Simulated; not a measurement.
Species: Be2H2, charge 0, multiplicity 1. SMILES: [BeH][BeH]

Atoms: H1, Be2, Be3, H4. Bonds: H1-Be2, Be2-Be3, Be3-H4.

Optimised bond lengths (Å) and angles (degrees) at several levels: SVWN5/def2-TZVP with the program; PBE/def2-TZVP with the program; r2SCAN/def2-TZVP with the program; B3LYP-D3(BJ)/def2-TZVP with the program; PBE0/def2-TZVP with the program; wB97X-V/def2-TZVP with the program; MP2/def2-TZVP with the program.

| coordinate | SVWN5/def2-TZVP | PBE/def2-TZVP | r2SCAN/def2-TZVP | B3LYP-D3(BJ)/def2-TZVP | PBE0/def2-TZVP | wB97X-V/def2-TZVP | MP2/def2-TZVP |
|---|---|---|---|---|---|---|---|
| H1-Be2 | 1.357 | 1.353 | 1.347 | 1.339 | 1.348 | 1.347 | 1.342 |
| Be2-Be3 | 2.099 | 2.107 | 2.112 | 2.092 | 2.105 | 2.107 | 2.122 |
| Be3-H4 | 1.357 | 1.353 | 1.347 | 1.339 | 1.348 | 1.347 | 1.342 |
| H1-Be2-Be3 | 180.0 | 180.0 | 180.0 | 180.0 | 180.0 | 180.0 | 180.0 |
| Be2-Be3-H4 | 180.0 | 180.0 | 180.0 | 180.0 | 180.0 | 180.0 | 180.0 |
